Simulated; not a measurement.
Reaction (isomerisation): `O/C=C(\O)[SiH2]Cl` → `O[SiH2]/C(O)=C\Cl`

Program: an electronic-structure code. Geometries: PBE0-D4/def2-TZVP. ΔE: electronic, gas phase. CBS: MP2 limit from def2 TZ/QZ plus the TZ coupled-cluster correction, frozen cores. Double bonds are as drawn, so ΔE can hold a change between cis and trans. Functionals use def2-TZVPP. B3LYP here is the variant with VWN-RPA as its local correlation; programs differ in this. Each species was taken in one conformer, which may not be the lowest.

```
             level  ΔE (kcal/mol)  difference from CCSD(T)/CBS
            PBE-D4            4.5                          2.0
           PBE0-D4            4.6                          2.1
          B3LYP-D4            3.2                          0.7
           ωB97X-V            3.6                          1.1
           ωB97M-V            3.1                          0.6
            B2PLYP            2.9                          0.4
               PBE            4.8                          2.3
    MP2/def2-TZVPP            1.8                         -0.7
SCS-MP2/def2-TZVPP            1.8                         -0.7
   CCSD/def2-TZVPP            2.6                          0.1
CCSD(T)/def2-TZVPP            2.4                         -0.1
     HF/def2-QZVPP            4.9                          2.4
    MP2/def2-QZVPP            1.9                         -0.6
SCS-MP2/def2-QZVPP            1.9                         -0.6
      HF/CBS(def2)            4.9                          2.4
    CCSD/CBS(def2)            2.7                          0.2
       CCSD(T)/CBS            2.5                            0
```

Largest T1 diagnostic among the species: 0.012.

In def2-TZVPP, CCSD(T) changes the Hartree–Fock value by −2.5 kcal/mol (the triples alone add −0.3 kcal/mol) and MP2 changes it by −3.1 kcal/mol.

CCSD(T)/CBS has its own doubt, a few kJ/mol and more with outer-core shells, so smaller differences from it don't rank the levels.

Wall times of runs on species here (11 atoms): PBE-D4/def2-TZVPP single point (2 runs), 3.1 to 3.7 s each; PBE0-D4/def2-TZVPP single point (2 runs), 4.1 to 4.2 s each; wB97X-V/def2-TZVPP single point (2 runs), 10 to 11 s each; wB97M-V/def2-TZVPP single point (2 runs), 15 to 16 s each; PBE0-D4/def2-TZVP relaxation (2 runs), 36 s to 2 min each; CCSD(T)/def2-TZVPP single point (2 runs), 5.2 to 5.6 min each. They ran on 4 threads of Arm Neoverse V1. The hosts were shared with other jobs. The program was a development build.
